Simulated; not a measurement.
# Nudged elastic band run: BCl₂H₃O₂

Input file:

```yaml
crystal:
  periodic: [false, false, false]
  atoms:
    - { symbol: B, position_ang: [-0.098087, -0.040091, 0.096314] }
    - { symbol: Cl, position_ang: [0.120566, -0.807514, 1.750282] }
    - { symbol: O, position_ang: [0.900665, -0.188208, -0.819201] }
    - { symbol: H, position_ang: [1.74573, -0.390994, -0.406857] }
    - { symbol: Cl, position_ang: [-1.77916, -0.168404, -0.600782] }
    - { symbol: O, position_ang: [-0.092858, 1.654413, 0.581659] }
    - { symbol: H, position_ang: [-0.818584, 2.055939, 0.075347] }
    - { symbol: H, position_ang: [-0.372074, 1.648659, 1.511239] }
basis:
  gaussian: { orbitals: def2-SVP }
hamiltonian:
  xc: pbe0
  dispersion: d4
neb:
  order_check: false
  images: 7
  f_tol: 0.05
  max_iterations: 60
  spring: 50.0
  final_atoms:
    - { symbol: B, position_ang: [-0.08223471, 0.48180552, -0.49751678] }
    - { symbol: Cl, position_ang: [0.11192236, 0.03680606, 3.10600945] }
    - { symbol: O, position_ang: [1.14643892, -0.05374246, -0.54701305] }
    - { symbol: H, position_ang: [1.21122019, -0.82225173, -1.12161032] }
    - { symbol: Cl, position_ang: [-1.42932685, -0.15683438, -1.47425272] }
    - { symbol: O, position_ang: [-0.28708831, 1.54199187, 0.32983522] }
    - { symbol: H, position_ang: [-1.18700747, 1.88283518, 0.29468799] }
    - { symbol: H, position_ang: [0.12227386, 0.85318994, 2.0978612] }
  initial_path:
    images:
      - { positions_ang: [[-0.098087, -0.040091, 0.096314], [0.120566, -0.807514, 1.750282], [0.900665, -0.188208, -0.819201], [1.74573, -0.390994, -0.406857], [-1.77916, -0.168404, -0.600782], [-0.092858, 1.654413, 0.581659], [-0.818584, 2.055939, 0.075347], [-0.372074, 1.648659, 1.511239]] }
      - { positions_ang: [[-0.07129928, -0.02884933, 0.07061423], [0.09134244, -0.61224663, 1.86353309], [0.98342012, -0.13199675, -0.79143187], [1.69650248, -0.52011448, -0.52405476], [-1.7341713, -0.12896851, -0.68576797], [-0.12835696, 1.64121061, 0.57494592], [-0.90849629, 2.01523512, 0.14216387], [-0.32274321, 1.52952998, 1.53799849]] }
      - { positions_ang: [[-0.04451156, -0.01760766, 0.04491445], [0.06211888, -0.41697926, 1.97678419], [1.06617524, -0.07578549, -0.76366275], [1.64727497, -0.64923497, -0.64125252], [-1.6891826, -0.08953302, -0.77075393], [-0.16385592, 1.62800821, 0.56823285], [-0.99840859, 1.97453123, 0.20898073], [-0.27341242, 1.41040096, 1.56475799]] }
      - { positions_ang: [[-0.01772384, -0.00636599, 0.01921468], [0.03289532, -0.22171189, 2.09003528], [1.14893036, -0.01957424, -0.73589362], [1.59804745, -0.77835545, -0.75845029], [-1.6441939, -0.05009754, -0.8557399], [-0.19935488, 1.61480582, 0.56151977], [-1.08832088, 1.93382735, 0.2757976], [-0.22408164, 1.29127194, 1.59151748]] }
      - { positions_ang: [[0.00906387, 0.00487568, -0.0064851], [0.00367176, -0.02644451, 2.20328638], [1.23168548, 0.03663701, -0.70812449], [1.54881994, -0.90747593, -0.87564805], [-1.5992052, -0.01066205, -0.94072587], [-0.23485384, 1.60160342, 0.55480669], [-1.17823317, 1.89312347, 0.34261446], [-0.17475085, 1.17214291, 1.61827698]] }
      - { positions_ang: [[-0.01376077, 0.12410814, -0.12924302], [0.03073441, -0.01063187, 2.42896714], [1.21037384, 0.01404214, -0.66784663], [1.46442, -0.88616988, -0.93713862], [-1.55673561, -0.04720513, -1.07410758], [-0.24791246, 1.58670053, 0.49856383], [-1.18042675, 1.8905514, 0.33063284], [-0.10049467, 1.09240467, 1.73817303]] }
      - { positions_ang: [[-0.03658542, 0.2433406, -0.25200094], [0.05779706, 0.00518077, 2.65464791], [1.1890622, -0.00855273, -0.62756877], [1.38002007, -0.86486383, -0.99862918], [-1.51426602, -0.08374821, -1.20748929], [-0.26097107, 1.57179765, 0.44232096], [-1.18262032, 1.88797932, 0.31865123], [-0.0262385, 1.01266643, 1.85806909]] }
      - { positions_ang: [[-0.05941006, 0.36257306, -0.37475886], [0.08485971, 0.02099342, 2.88032868], [1.16775056, -0.03114759, -0.58729091], [1.29562013, -0.84355778, -1.06011975], [-1.47179643, -0.1202913, -1.34087101], [-0.27402969, 1.55689476, 0.38607809], [-1.1848139, 1.88540725, 0.30666961], [0.04801768, 0.93292819, 1.97796514]] }
      - { positions_ang: [[-0.08223471, 0.48180552, -0.49751678], [0.11192236, 0.03680606, 3.10600945], [1.14643892, -0.05374246, -0.54701305], [1.21122019, -0.82225173, -1.12161032], [-1.42932685, -0.15683438, -1.47425272], [-0.28708831, 1.54199187, 0.32983522], [-1.18700747, 1.88283518, 0.29468799], [0.12227386, 0.85318994, 2.0978612]] }
```

Run as:

```bash
$ dft run input.yaml --threads 2 --pin off --max-ram 3072MiB --backend cpu --events-out ev --progress --plain --runs-dir out
```

Output, in part (warnings, iteration lines, the closing report on the highest movable image, with atoms numbered from 0):

```
NEB end point (image 0): max|allowed force component| = 2.663e-2 eV/Å (the criterion of neb.relax_end_points is 1.000e-2)
NEB end point (image 8): max|allowed force component| = 2.791e-2 eV/Å (the criterion of neb.relax_end_points is 1.000e-2)
NEB iter   1: max|band force component| = 8.868e0 eV/Å  barrier→ = 2.7388 eV  barrier← = 3.1206 eV  Δτ_max = 0.2000 Å  (233 SCF iters)
NEB iter   2: max|band force component| = 2.953e0 eV/Å  barrier→ = 1.1355 eV  barrier← = 1.5174 eV  Δτ_max = 0.2000 Å  (223 SCF iters)
NEB iter   3: max|band force component| = 1.284e0 eV/Å  barrier→ = 0.6263 eV  barrier← = 1.0081 eV  Δτ_max = 0.0906 Å  (208 SCF iters)
NEB iter   4: max|band force component| = 7.911e-1 eV/Å  barrier→ = 0.5729 eV  barrier← = 0.9548 eV  Δτ_max = 0.1472 Å  (207 SCF iters)
NEB iter   5: max|band force component| = 6.051e-1 eV/Å  barrier→ = 0.5600 eV  barrier← = 0.9418 eV  Δτ_max = 0.0697 Å  (203 SCF iters)
NEB iter   6: max|band force component| = 5.934e-1 eV/Å  barrier→ = 0.5281 eV  barrier← = 0.9099 eV  CI = image 4  Δτ_max = 0.0842 Å  (214 SCF iters)
NEB iter   7: max|band force component| = 2.119e-1 eV/Å  barrier→ = 0.5494 eV  barrier← = 0.9312 eV  CI = image 4  Δτ_max = 0.0365 Å  (208 SCF iters)
NEB iter   8: max|band force component| = 1.975e-1 eV/Å  barrier→ = 0.5462 eV  barrier← = 0.9280 eV  CI = image 4  Δτ_max = 0.0292 Å  (210 SCF iters)
NEB iter   9: max|band force component| = 8.812e-2 eV/Å  barrier→ = 0.5440 eV  barrier← = 0.9259 eV  CI = image 4  Δτ_max = 0.0592 Å  (199 SCF iters)
NEB iter  10: max|band force component| = 6.192e-1 eV/Å  barrier→ = 0.5439 eV  barrier← = 0.9258 eV  CI = image 4  Δτ_max = 0.0299 Å  (187 SCF iters)
NEB iter  11: max|band force component| = 7.585e-2 eV/Å  barrier→ = 0.5439 eV  barrier← = 0.9257 eV  CI = image 4  Δτ_max = 0.0598 Å  (170 SCF iters)
NEB iter  12: max|band force component| = 2.904e-1 eV/Å  barrier→ = 0.5438 eV  barrier← = 0.9256 eV  CI = image 4  Δτ_max = 0.0299 Å  (172 SCF iters)
NEB iter  13: max|band force component| = 1.149e-1 eV/Å  barrier→ = 0.5438 eV  barrier← = 0.9256 eV  CI = image 4  Δτ_max = 0.0392 Å  (168 SCF iters)
NEB iter  14: max|band force component| = 7.424e-2 eV/Å  barrier→ = 0.5438 eV  barrier← = 0.9256 eV  CI = image 4  Δτ_max = 0.0249 Å  (149 SCF iters)
NEB iter  15: max|band force component| = 3.198e-2 eV/Å  barrier→ = 0.5438 eV  barrier← = 0.9256 eV  CI = image 4  Δτ_max = 0.0000 Å  (336 SCF iters)
Total energy: -29843.22065784 eV, -1096.7181307140 hartree
Atom 0 at    -0.011795     0.303218    -0.054946 Å, force    -0.000629     0.000154    -0.000499 eV/Å
Atom 1 at    -0.072051    -0.297631     2.150261 Å, force     0.000004    -0.000098     0.000129 eV/Å
Atom 2 at     1.226279     0.060326    -0.518723 Å, force     0.002232     0.000553    -0.000082 eV/Å
Atom 3 at     1.326136    -0.810264    -0.915031 Å, force    -0.001458     0.000033     0.000446 eV/Å
Atom 4 at    -1.486451    -0.368099    -0.810381 Å, force    -0.000220    -0.000178     0.000054 eV/Å
Atom 5 at    -0.166785     1.682506     0.485850 Å, force     0.000182    -0.000210     0.000167 eV/Å
Atom 6 at    -1.056103     2.019489     0.302825 Å, force     0.000093    -0.000435     0.000234 eV/Å
Atom 7 at    -0.153032     1.174255     1.548147 Å, force    -0.000205     0.000180    -0.000449 eV/Å
Dipole moment:    -0.165993     0.315122    -0.342558 e Å
```

The forces met the threshold. Another band between the same ends (7 images) ends at a top of the same energy, where a vibrational analysis finds 1 clearly imaginary mode. The orbitals stay closed-shell, which can raise the energy where a bond breaks towards radicals; this wasn't checked here.

Final band (atoms are numbered from 1 in the order of the input):

```csv
image,path coordinate (Å),energy (eV),B1–Cl2 (Å),O6–H8 (Å),Cl2–H8 (Å)
0,0.00,0.00,1.84,0.97,2.52
1,0.51,0.03,1.85,0.97,2.47
2,1.02,0.04,1.85,0.97,2.47
3,1.53,0.13,1.93,0.99,2.05
4,2.04,0.54,2.29,1.18,1.59
5,2.50,-0.03,2.68,1.60,1.34
6,2.96,-0.33,3.13,1.91,1.30
7,3.41,-0.38,3.42,1.98,1.30
8,3.87,-0.38,3.64,1.94,1.30
```

Time of the run: 6.3 min on 2 threads of Arm Neoverse N1 (shared host), peak memory 0.2 GiB.
